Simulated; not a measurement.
One change: `CB(Cl)Cl` becomes `[SiH3]B(Cl)Cl`.

PBE0-D4/def2-TZVP geometries, multiplicity 1.

```json
{"property": "HOMO–LUMO gap (ωB97M-V/def2-TZVPP) / eV", "`CB(Cl)Cl`": "12.11"}
{"property": "HOMO–LUMO gap (B3LYP/def2-TZVPP) / eV", "`CB(Cl)Cl`": "7.26"}
{"property": "LUMO energy (PBE0/def2-TZVPP) / eV", "`CB(Cl)Cl`": "-1.21"}
{"property": "size of the dipole moment (PBE/def2-TZVPP) / D", "`CB(Cl)Cl`": "1.35"}
{"property": "LUMO energy (B3LYP/def2-TZVPP) / eV", "`CB(Cl)Cl`": "-1.40"}
{"property": "HOMO–LUMO gap (PBE/def2-TZVPP) / eV", "`CB(Cl)Cl`": "5.34"}
```

Question: What does the change do to each property? (Best estimate.)

Answer: Computed: 
| property | `[SiH3]B(Cl)Cl` | shift |
| --- | --- | --- |
| HOMO–LUMO gap (ωB97M-V/def2-TZVPP) / eV | 10.35 | -1.76 |
| HOMO–LUMO gap (B3LYP/def2-TZVPP) / eV | 5.80 | -1.46 |
| LUMO energy (PBE0/def2-TZVPP) / eV | -2.21 | -1.00 |
| size of the dipole moment (PBE/def2-TZVPP) / D | 0.26 | -1.09 |
| LUMO energy (B3LYP/def2-TZVPP) / eV | -2.35 | -0.95 |
| HOMO–LUMO gap (PBE/def2-TZVPP) / eV | 4.02 | -1.32 |

With PBE0 the HOMO rises by 0.57 eV and the LUMO falls by 1.00 eV, so the gap narrows by about 1.57 eV. PBE moves the HOMO by 0.40 eV and ωB97M-V by 0.72 eV. Dipoles are sizes alone; their direction can turn.

B3LYP here is the variant with VWN-RPA as its local correlation; programs differ in this.

Positive LUMOs are unbound, so they and the gaps depend on the basis.

Wall-clock times of runs on species here (7 atoms): PBE0-D4/def2-TZVPP single point (2 runs), 1.6 to 1.9 s each; B97M-V/def2-TZVPP single point (2 runs), 5.5 to 6 s each; wB97M-V/def2-TZVPP single point (2 runs), 6.5 to 7.5 s each; PBE0-D4/def2-TZVP relaxation (2 runs), 14 to 51 s each; PBE0-D4/def2-TZVP vibrational analysis (2 runs), 52 to 57 s each. They ran on 4 threads of Arm Neoverse V1. The hosts were shared, so the times are rough. The program was a development build.
